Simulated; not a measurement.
Values are calculated unless marked as measured or tabulated.
Species: Lv I. Configuration: [Rn] 5f14 6d10 7s1 7p5 (a chosen configuration; the ground configuration is not known). Level of theory: scalar-relativistic Kohn-Sham, LDA (Slater exchange, Perdew-Wang correlation), spin-polarised, spherical densities, finite nucleus; open shells are filled with parallel spins first (spin-orbit coupling, left out, can overturn this in heavy ions); Fermi nuclear charge, rms radius 6.12 fm (estimated from 0.836 A^(1/3) + 0.57 fm) (a radial shooting solver on a logarithmic mesh with Libxc functionals).

X-ray form factor f0, the Fourier transform of the density (f0(0) = 116):

sin(theta)/lambda (1/angstrom)  f0 (electrons)
0.05                                   114.267
0.1                                    109.913
0.15                                   104.487
0.2                                     98.972
0.25                                    93.691
0.3                                     88.692
0.4                                     79.565
0.5                                     71.675
0.6                                     64.985
0.8                                     54.463
1                                       46.601
1.25                                    39.333
1.5                                     34.017
2                                       26.270

The calculation behind this took 0.35 s of wall time on one thread of Arm Neoverse V2. The host was shared with other jobs.
